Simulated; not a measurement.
Species: Po XV. Configuration: [Xe] 4f14 5d2.

Method: scalar-relativistic Kohn-Sham, PBE, spin-polarised, spherical densities, finite nucleus; open shells are filled with parallel spins first (spin-orbit coupling, left out, can overturn this in heavy ions); Fermi nuclear charge, rms radius 5.5628 fm; computed with a radial shooting solver on a logarithmic mesh with Libxc functionals.

Energy parts (eV):
| part | energy |
|---|---|
| total | -602031.11 |
| kinetic | 685006.84 |
| electron-nucleus | -1487392.43 |
| Hartree | 211041.38 |
| exchange-correlation | -10686.90 |

Orbitals (lengths in bohr, moments of r in powers of bohr; r(90%) holds 90 % of the orbital's charge):
[
 {"orbital": "1s down", "occ.": "1", "eigenvalue (eV)": "-93484.44", "<1/r>": "105.2", "<r^4>": "3.136e-07", "r(90%)": "0.0285"},
 {"orbital": "1s up", "occ.": "1", "eigenvalue (eV)": "-93484.43", "<1/r>": "105.2", "<r^4>": "3.136e-07", "r(90%)": "0.0285"},
 {"orbital": "2s up", "occ.": "1", "eigenvalue (eV)": "-17098.39", "<1/r>": "24.73", "<r^4>": "0.00004478", "r(90%)": "0.102"},
 {"orbital": "2s down", "occ.": "1", "eigenvalue (eV)": "-17098.03", "<1/r>": "24.73", "<r^4>": "0.00004478", "r(90%)": "0.102"},
 {"orbital": "2p up", "occ.": "3", "eigenvalue (eV)": "-14631.63", "<1/r>": "21.54", "<r^4>": "0.00003775", "r(90%)": "0.0974"},
 {"orbital": "2p down", "occ.": "3", "eigenvalue (eV)": "-14631.33", "<1/r>": "21.54", "<r^4>": "0.00003775", "r(90%)": "0.0974"},
 {"orbital": "3s up", "occ.": "1", "eigenvalue (eV)": "-4353.108", "<1/r>": "9.164", "<r^4>": "0.001597", "r(90%)": "0.248"},
 {"orbital": "3s down", "occ.": "1", "eigenvalue (eV)": "-4352.960", "<1/r>": "9.164", "<r^4>": "0.001597", "r(90%)": "0.248"},
 {"orbital": "3p up", "occ.": "3", "eigenvalue (eV)": "-3650.349", "<1/r>": "8.244", "<r^4>": "0.001802", "r(90%)": "0.256"},
 {"orbital": "3p down", "occ.": "3", "eigenvalue (eV)": "-3650.185", "<1/r>": "8.244", "<r^4>": "0.001801", "r(90%)": "0.256"},
 {"orbital": "3d up", "occ.": "5", "eigenvalue (eV)": "-2954.498", "<1/r>": "7.722", "<r^4>": "0.001382", "r(90%)": "0.240"},
 {"orbital": "3d down", "occ.": "5", "eigenvalue (eV)": "-2954.225", "<1/r>": "7.722", "<r^4>": "0.001382", "r(90%)": "0.240"},
 {"orbital": "4s up", "occ.": "1", "eigenvalue (eV)": "-1215.347", "<1/r>": "3.965", "<r^4>": "0.03407", "r(90%)": "0.529"},
 {"orbital": "4s down", "occ.": "1", "eigenvalue (eV)": "-1215.004", "<1/r>": "3.964", "<r^4>": "0.03406", "r(90%)": "0.529"},
 {"orbital": "4p up", "occ.": "3", "eigenvalue (eV)": "-984.5528", "<1/r>": "3.555", "<r^4>": "0.04577", "r(90%)": "0.571"},
 {"orbital": "4p down", "occ.": "3", "eigenvalue (eV)": "-984.2266", "<1/r>": "3.554", "<r^4>": "0.04572", "r(90%)": "0.570"},
 {"orbital": "4d up", "occ.": "5", "eigenvalue (eV)": "-723.8234", "<1/r>": "3.206", "<r^4>": "0.05976", "r(90%)": "0.612"},
 {"orbital": "4d down", "occ.": "5", "eigenvalue (eV)": "-723.4309", "<1/r>": "3.206", "<r^4>": "0.05958", "r(90%)": "0.612"},
 {"orbital": "4f up", "occ.": "7", "eigenvalue (eV)": "-437.3740", "<1/r>": "2.841", "<r^4>": "0.08261", "r(90%)": "0.664"},
 {"orbital": "4f down", "occ.": "7", "eigenvalue (eV)": "-436.8885", "<1/r>": "2.844", "<r^4>": "0.08175", "r(90%)": "0.663"},
 {"orbital": "5s up", "occ.": "1", "eigenvalue (eV)": "-423.9694", "<1/r>": "1.765", "<r^4>": "0.6334", "r(90%)": "1.10"},
 {"orbital": "5s down", "occ.": "1", "eigenvalue (eV)": "-421.6868", "<1/r>": "1.771", "<r^4>": "0.6287", "r(90%)": "1.09"},
 {"orbital": "5p up", "occ.": "3", "eigenvalue (eV)": "-352.8525", "<1/r>": "1.565", "<r^4>": "0.9498", "r(90%)": "1.21"},
 {"orbital": "5p down", "occ.": "3", "eigenvalue (eV)": "-350.2004", "<1/r>": "1.569", "<r^4>": "0.9465", "r(90%)": "1.21"},
 {"orbital": "5d up", "occ.": "2", "eigenvalue (eV)": "-268.5092", "<1/r>": "1.340", "<r^4>": "1.659", "r(90%)": "1.40"},
 {"orbital": "5d down", "occ.": "0", "eigenvalue (eV)": "-265.6737", "<1/r>": "1.341", "<r^4>": "1.667", "r(90%)": "1.40"},
 {"orbital": "6s up", "occ.": "0", "eigenvalue (eV)": "-209.5906", "<1/r>": "0.9391", "<r^4>": "7.097", "r(90%)": "1.99"},
 {"orbital": "6s down", "occ.": "0", "eigenvalue (eV)": "-207.7798", "<1/r>": "0.9353", "<r^4>": "7.139", "r(90%)": "2.00"},
 {"orbital": "6p up", "occ.": "0", "eigenvalue (eV)": "-182.4164", "<1/r>": "0.8480", "<r^4>": "10.40", "r(90%)": "2.19"},
 {"orbital": "6p down", "occ.": "0", "eigenvalue (eV)": "-180.7561", "<1/r>": "0.8465", "<r^4>": "10.46", "r(90%)": "2.20"}
]

The highest occupied level is 5d up at -268.51 eV. The electron density at the nucleus is 3.488e+06 e/bohr^3 (large components only). The spin density at the nucleus is -29.14 e/bohr^3 (1s -0.46, 2s -4.63, 3s 0.09, 4s 4.57, 5s -28.71). Summed over all electrons, <r^2> = 15.32 bohr^2, which gives a Langevin (diamagnetic) susceptibility term of -12.1 x 10^-6 cm^3/mol. For comparison, the ionisation energy in NIST's Atomic Spectra Database is 281 eV (theoretical). In exact Kohn-Sham theory the highest level is minus the ionisation energy; the functional's error, spin-orbit coupling or QED terms that a run lacks, the filling of open shells and the uncertainty of a tabulated value can all part the two.

The calculation behind this took 0.29 s on one thread (processor not recorded).
